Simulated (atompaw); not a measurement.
# Plane-wave convergence, PAW (atompaw) potential for Pt (Z = 78)

platinum (Pt), PAW, made with atompaw 4.2.0.5 (LDA (PW92), scalar-relativistic). Core [Kr] 4d10, reference 4f14 5s2 5p6 5d9 6s1 6p0. Waves: 5s (bound); 6s (bound); 5p (bound); 6p (bound, empty); 5d (bound); 5d channel at 1.85 Ry; 4f (bound); 4f channel at -2.5 Ry. Local part: troulliermartins scheme with l = 4 at 0 Ry, radius 1.55 bohr. Core correction: smooth core density matched at 1.25 bohr. Augmentation charge: sinc compensation charge, radius 1.45 bohr; PAW radius 1.85 bohr; waves and projectors: bloechl.

The pseudo-atom Hamiltonian at the reference potential is diagonalised in spherical Bessel functions j_l(qr) that vanish at 20 bohr, with q² up to the cutoff. All-electron valence levels (Ry): 5s -7.5117, 6s -0.4382, 5p -4.1370, 6p -0.0703, 5d -0.4686, 4f -5.1819.

Problem. How do the lowest levels (Ry) of each channel move with the cutoff, and are there ghosts?

Solution.

```csv
cutoff (Ry),s #1,s #2,p #1,p #2,d #1,d #2,f #1,Σ f·Δε (mRy)
8,-4.2701,-0.3136,-1.4006,0.0043,0.0556,0.1070,-0.1466,98238.1
15,-6.6178,-0.4227,-2.6937,-0.0347,-0.0149,0.0765,-3.6351,36201.5
25,-7.4244,-0.4362,-3.7786,-0.0625,-0.2271,0.0706,-4.7013,11228.5
40,-7.4907,-0.4374,-4.1103,-0.0696,-0.4295,0.0693,-5.0095,2967.0
60,-7.5033,-0.4376,-4.1339,-0.0702,-0.4674,0.0691,-5.1312,756.1
90,-7.5114,-0.4382,-4.1362,-0.0703,-0.4684,0.0691,-5.1780,60.9
120,-7.5117,-0.4382,-4.1369,-0.0703,-0.4686,0.0691,-5.1818,1.6
180,-7.5117,-0.4382,-4.1369,-0.0703,-0.4686,0.0691,-5.1819,0.1
400,-7.5117,-0.4382,-4.1369,-0.0703,-0.4686,0.0691,-5.1819,0.0
```

Result: no extra level below or beside the all-electron valence levels (s, p, d, f tested); 10 mRy is reached at 110 Ry and 1 mRy at 140 Ry.

Run time: the atompaw run behind this took 8 s of wall time on one thread (processor not recorded).
